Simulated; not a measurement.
Values are calculated unless marked as measured or tabulated.
Species: the einsteinium ion Es4+. Configuration: [Rn] 5f9. Code: a radial shooting solver on a logarithmic mesh with Libxc functionals. Model: Dirac Kohn-Sham, PBE, spin-unpolarised, spherical densities, finite nucleus; open shells are shared between the two j in proportion to 2j + 1; Fermi nuclear charge, rms radius 5.85 fm (estimated from 0.836 A^(1/3) + 0.57 fm).

X-ray form factor f0, the Fourier transform of the density (f0(0) = 95):

sin(theta)/lambda (1/angstrom),f0 (electrons)
0.05,94.182
0.1,91.852
0.15,88.338
0.2,84.075
0.25,79.489
0.3,74.920
0.4,66.602
0.5,59.733
0.6,54.111
0.8,45.378
1,38.826
1.25,32.547
1.5,27.524
2,20.037

Cost: the run behind this took 0.29 s of wall time on one thread (processor not recorded).
